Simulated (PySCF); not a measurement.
NICS in isomers of C10H15N.

Probes without a nucleus sit at each ring's centroid and 1 Å off its mean plane on both sides; NICS is minus the shielding there, NICSzz its component along the normal. Level: GIAO PBE0/pcSseg-1 (PySCF, non-relativistic, gas phase) on the PBE0-D3(BJ)/def2-SVP geometries, one conformer each. Atom numbers follow the mapped SMILES.

Question: Order these rings by mean NICS(1)zz, lowest (most negative) first (ppm).
A. ring C2–C3–C4–C5–C6–C8 in `[CH3:1][c:2]1[cH:3][cH:4][cH:5][c:6]([CH3:7])[c:8]1[N:9]([CH3:10])[CH3:11]`
B. ring C6–C7–C8–N9–C10–C11 in `[CH3:1][CH2:2][CH:3]([CH2:4][CH3:5])[c:6]1[cH:7][cH:8][n:9][cH:10][cH:11]1`
C. ring C5–C6–C7–C8–C10–C11 in `[CH3:1][CH2:2][N:3]([CH3:4])[c:5]1[cH:6][cH:7][c:8]([CH3:9])[cH:10][cH:11]1`

Answer: B (-27.7), A (-26.1), C (-24.8).

| SMILES | ring | NICS(0) | NICS(1) | NICS(1)zz | HOMA | rms pucker (Å) | ring atoms with four or more neighbours |
| --- | --- | --- | --- | --- | --- | --- | --- |
| CCC(CC)c1ccncc1 | 6-membered ring with N; formal bonds all aromatic | -7.1 | -10.8 | -27.7 | 0.99 | 0.00 | 0 |
| Cc1cccc(C)c1N(C)C | 6-membered carbocycle; formal bonds all aromatic | -9.1 | -11.1 | -26.1 | 0.94 | 0.01 | 0 |
| CCN(C)c1ccc(C)cc1 | 6-membered carbocycle; formal bonds all aromatic | -8.6 | -10.4 | -24.8 | 0.94 | 0.00 | 0 |

NICS(0) gives another order. The isotropic NICS(1) gives another order. HOMA uses Krygowski's 1993 parameters. NICS(1) and NICS(1)zz are means over the two faces.

Run times: 3 timed runs behind this (PBE0/pcSseg-1 NMR shielding; inputs of 26 atoms) took 35 to 82 s of wall time each, on 2 threads of various AMD EPYC and Intel Xeon processors. The hosts were shared, so the times are rough.
